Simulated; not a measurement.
Species: sum formula H6Si2O3, net charge 0, singlet state. SMILES: O[Si](O)(O)[SiH3]

Atoms: O1, Si2, O3, O4, Si5, H6, H7, H8, H9, H10, H11. Bonds: O1-Si2, O1-H6, Si2-O3, Si2-O4, Si2-Si5, O3-H7, O4-H8, Si5-H9, Si5-H10, Si5-H11.

Optimised bond lengths (Å) and angles (degrees) at several levels: HF/def2-TZVP with the program; SVWN5/def2-TZVP with the program; PBE/def2-TZVP with the program; r2SCAN/def2-TZVP with the program; B3LYP-D3(BJ)/def2-TZVP with the program; PBE0/def2-TZVP with the program; wB97X-V/def2-TZVP with the program.

```csv
coordinate,HF/def2-TZVP,SVWN5/def2-TZVP,PBE/def2-TZVP,r2SCAN/def2-TZVP,B3LYP-D3(BJ)/def2-TZVP,PBE0/def2-TZVP,wB97X-V/def2-TZVP
O1-Si2,1.622,1.635,1.658,1.641,1.644,1.639,___
O1-H6,0.941,0.972,0.970,0.962,0.961,0.959,___
Si2-O3,1.620,1.631,1.653,1.637,1.640,1.635,___
Si2-O4,1.630,1.643,1.667,1.650,1.652,1.647,___
Si2-Si5,2.358,2.317,2.349,2.338,2.338,2.340,___
O3-H7,0.942,0.973,0.972,0.963,0.962,0.960,0.962
Si5-H9,1.477,1.495,1.495,1.486,1.482,1.486,___
Si5-H10,1.480,1.498,1.498,1.488,1.484,1.489,___
Si2-O1-H6,119.2,116.1,115.1,116.2,117.1,116.3,___
O1-Si2-O3,109.2,108.2,108.2,108.2,108.6,108.5,___
```

Task: Some entries are withheld; supply them.

Result: 
- O1-Si2, wB97X-V/def2-TZVP: 1.643
- O1-H6, wB97X-V/def2-TZVP: 0.960
- Si2-O3, wB97X-V/def2-TZVP: 1.639
- Si2-O4, wB97X-V/def2-TZVP: 1.651
- Si2-Si5, wB97X-V/def2-TZVP: 2.337
- Si5-H9, wB97X-V/def2-TZVP: 1.484
- Si5-H10, wB97X-V/def2-TZVP: 1.487
- Si2-O1-H6, wB97X-V/def2-TZVP: 116.6
- O1-Si2-O3, wB97X-V/def2-TZVP: 108.8
